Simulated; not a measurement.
Bk4+, configuration [Rn] 5f7. Calculated with a radial shooting solver on a logarithmic mesh with Libxc functionals: scalar-relativistic Kohn-Sham, PBE, spin-polarised, spherical densities, finite nucleus; open shells are filled with parallel spins first (spin-orbit coupling, left out, can overturn this in heavy ions); Fermi nuclear charge, rms radius 5.82 fm (estimated from 0.836 A^(1/3) + 0.57 fm). Some entries of the table are withheld. Estimate them.

orbital,occ.,eigenvalue (eV),<1/r> (bohr^-1),<r> (bohr)
1s down,1,-132104.2,135.3,0.01260
1s up,1,-132104.2,135.3,0.01260
2s up,1,-25253.45,31.93,0.05285
2s down,1,-25253.42,31.93,0.05285
2p up,3,-20587.02,25.86,0.04999
2p down,3,-20586.99,25.86,0.04999
3s up,1,-6518.804,11.71,0.1365
3s down,1,-6517.857,11.71,0.1365
3p up,3,-5239.072,10.02,0.1419
3p down,3,-5238.071,10.02,0.1419
3d up,5,-4215.265,9.236,0.1295
3d down,5,-4214.479,9.237,0.1295
4s up,1,-1745.493,5.129,0.2939
4s down,1,-1744.895,5.128,0.2939
4p up,3,-1328.126,4.449,0.3188
4p down,3,-1327.633,4.448,0.3188
4d up,5,-938.5708,4.016,0.3298
4d down,5,-938.0190,4.016,0.3297
4f up,7,-537.3647,3.678,0.3214
4f down,7,-536.4670,3.678,0.3213
5s up,1,-432.7046,2.351,0.6017
5s down,1,-429.7546,2.361,0.6000
5p up,3,-300.5634,2.012,0.6796
5p down,3,-296.7485,2.022,0.6773
5d up,5,-169.4504,1.689,0.7863
5d down,5,-164.9337,1.697,0.7839
6s up,1,-98.9210,1.029,1.290
6s down,1,-94.8940,1.015,1.305
6p up,3,-65.5585,0.8272,(1)
6p down,3,-62.6439,0.8088,(2)
5f up,7,-49.3334,(3),1.103
5f down,0,-44.8550,(4),1.128

Answer. 
(1) 6p up <r> (bohr): 1.566
(2) 6p down <r> (bohr): 1.594
(3) 5f up <1/r> (bohr^-1): 1.185
(4) 5f down <1/r> (bohr^-1): 1.169

Timing: the calculation behind this took 0.41 s on one thread (processor not recorded).
